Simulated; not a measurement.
`CC(C)[SiH2]Cl` + `C=N` → `C=N[SiH2]Cl` + `CCC`  (ligand exchange at the Si–C bond)

Gas-phase electronic energies from the program, PBE0-D4/def2-TZVP geometries. CCSD(T)/CBS adds triple-zeta CCSD(T) − MP2 to the extrapolated MP2 energy (def2 sets, frozen cores). This one scheme is used for every species. DFT in def2-TZVPP. Each species was taken in one conformer, which may not be the lowest.

`CC(C)[SiH2]Cl`:

```xyz
14

C     1.097   -0.415    0.974
C     0.363    0.264   -0.180
C     0.146   -0.691   -1.351
Si   -1.243    1.043    0.385
Cl   -2.520   -0.422    1.085
H     1.298    0.276    1.796
H     0.512   -1.247    1.374
H     2.056   -0.819    0.635
H     0.967    1.115   -0.528
H    -0.482   -1.536   -1.056
H    -0.337   -0.198   -2.199
H     1.101   -1.096   -1.700
H    -1.021    1.998    1.500
H    -1.937    1.728   -0.735
```

`C=N`:

Cartesian coordinates in Å:
```
C 0.386 0.009 -0.055
N -0.743 0.559 0.050
H 0.568 -1.069 0.024
H 1.261 0.635 -0.239
H -1.473 -0.134 0.220
```

`C=N[SiH2]Cl`:

```xyz
8

C    -0.882   -1.214    0.315
N     0.302   -0.817    0.164
Si    0.845    0.772   -0.215
Cl   -0.700    2.128   -0.433
H    -1.762   -0.563    0.218
H    -1.082   -2.263    0.557
H     1.703    1.242    0.892
H     1.577    0.715   -1.497
```

`CCC`:

```xyz
11

C    -1.060    0.321   -0.652
C     0.308   -0.303   -0.436
C     0.832   -0.096    0.975
H    -1.032    1.400   -0.473
H    -1.799   -0.106    0.033
H    -1.420    0.162   -1.671
H     0.259   -1.376   -0.654
H     1.019    0.118   -1.155
H     1.816   -0.551    1.112
H     0.155   -0.537    1.713
H     0.922    0.969    1.208
```

CCSD(T)/CBS gives -52.6 kJ/mol.

Q: Another level gave -58.1 kJ/mol. Which?
A. revPBE-D4/def2-TZVPP
B. CAM-B3LYP/def2-TZVPP
C. revPBE/def2-TZVPP
D. ωB97X-V/def2-TZVPP

A: C. revPBE -58.1, ωB97X-V -53.6, revPBE-D4 -49.5, CAM-B3LYP -64.5 kJ/mol.

Largest T1 diagnostic among the species: 0.012.

Leaving LDA and LC-ωPBE aside and taking each functional with its dispersion term where it has one, the values, not all of them listed here, spread over 12.5 kJ/mol, from B2PLYP to revPBE-D4. LDA lies +3.2 kJ/mol from PBE without D4. In def2-TZVPP, CCSD(T) changes the Hartree–Fock value by +21.5 kJ/mol (the triples alone add +2.2 kJ/mol) and MP2 changes it by +19.6 kJ/mol. The D4 term adds +7.7 kJ/mol with B3LYP and +4.5 kJ/mol with PBE0; it sums over pairs of atoms, weighted by their polarisabilities, and B3LYP, whose exchange is more repulsive, gets the larger term.

B3LYP here is the variant with VWN-RPA as its local correlation; programs differ in this.

CCSD(T)/CBS has its own doubt, a few kJ/mol and more with outer-core shells, so smaller differences from it don't rank the levels.

Wall times of runs on species here (5 to 14 atoms): revPBE-D4/def2-TZVPP single point (4 runs), 1.1 to 2.4 s each on 2 to 4 threads; PBE-D4/def2-TZVPP single point (4 runs), 1.2 to 3.1 s each on 2 to 4 threads; LC-wPBE/def2-TZVPP single point, 3 s on 2 threads; wB97X-V/def2-TZVPP single point (4 runs), 3 to 9.5 s each on 2 to 4 threads; CCSD(T)/def2-TZVPP single point (4 runs), 2.5 s to 8.4 min each on 2 to 4 threads; PBE0-D4/def2-TZVP vibrational analysis (4 runs), 11 s to 3.6 min each on 2 to 4 threads. They ran on AMD EPYC 7B13 or Arm Neoverse V1 (where recorded). Some hosts were shared, and the program was a development build.
